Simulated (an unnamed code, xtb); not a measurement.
# Two isomers of C5H5Cl2FO

Structure I: `F[C@@H]1OC=CCC1(Cl)Cl`, a singlet. Structure II: `O=C1CC(C(F)(Cl)Cl)C1`, a singlet. Both are isolated molecules in the gas phase, relaxed with B3LYP/def2-SVP, each in the lowest conformer that the search found.

Energies in hartree; the thermal terms are from GFN2-xTB frequencies at re-optimised GFN2-xTB minima (ideal gas, soft modes damped towards free rotors, one conformer each, 298.15 K, 1 atm) and include the zero-point energy:

|  | I | II |
| --- | --- | --- |
| E, CCSD(T)/def2-SVP | −1286.352607 | −1286.344627 |
| E, MP2/def2-SVP | −1286.246702 | −1286.240741 |
| E, MP2/def2-TZVPP | −1287.358919 | −1287.350346 |
| zero-point energy | 0.091385 | 0.090062 |
| H(298 K) − E | 0.100842 | 0.100134 |
| G(298 K) − E | 0.057404 | 0.054775 |

Question: Correct the CCSD(T) difference for the basis set by the MP2 change, then work out ΔE, ΔE₀, ΔH and ΔG for I → II in kcal/mol (1 Eh = 627.51 kcal/mol) and the equilibrium ratio [II]/[I].

Answer: 1. Differences II − I: CCSD(T) +0.007980, MP2 in the small set +0.005961, MP2 in the large set +0.008573 Eh.
2. ΔE = +0.007980 + (+0.008573 − (+0.005961)) = +0.010592 Eh = +6.65 kcal/mol.
3. ΔE₀ = ΔE + ΔZPE = +0.010592 + (−0.001323) Eh = +5.82 kcal/mol.
4. ΔH = ΔE + (−0.000708) Eh = +6.20 kcal/mol.
5. ΔG = ΔE + (−0.002629) Eh = +5.00 kcal/mol, so ΔS = (ΔH − ΔG)/T = +16.9 J/(mol K).
6. kT = 0.9442 mEh, so K = [II]/[I] = exp(−ΔG/kT) = exp(−8.43) ≈ 2.2 × 10^−4.

Structure I is favoured at this temperature. An error of 1 kcal/mol in ΔG would change K by a factor of 5.4. Mirror images and further conformers aren't counted.

As drawn, II has 1 C=O, 2 C–C in place of 2 C–O, 1 C=C. Structure I has a 6-membered ring, II a 4-membered ring.

Other levels gave ΔE = +10.8 (GFN2-xTB); +4.2 (HF/STO-3G, GFN2-xTB geometries); +4.7 (r2SCAN-D4/def2-SVP, GFN2-xTB geometries); +3.9 (B3LYP/def2-SVP); +6.6 (HF/def2-SVP); +3.7 (MP2/def2-SVP); +5.0 (CCSD(T)/def2-SVP) kcal/mol. The correlated steps freeze 17 core orbitals. Programs: unnamed code, xtb 6.7.1.

Wall time of the runs with 14 atoms in the input: unnamed code (10 runs), 0.3 to 59 s each. They ran on 4 threads of Arm Neoverse V1. The hosts were shared, so the times are rough. The unnamed code was a development build.
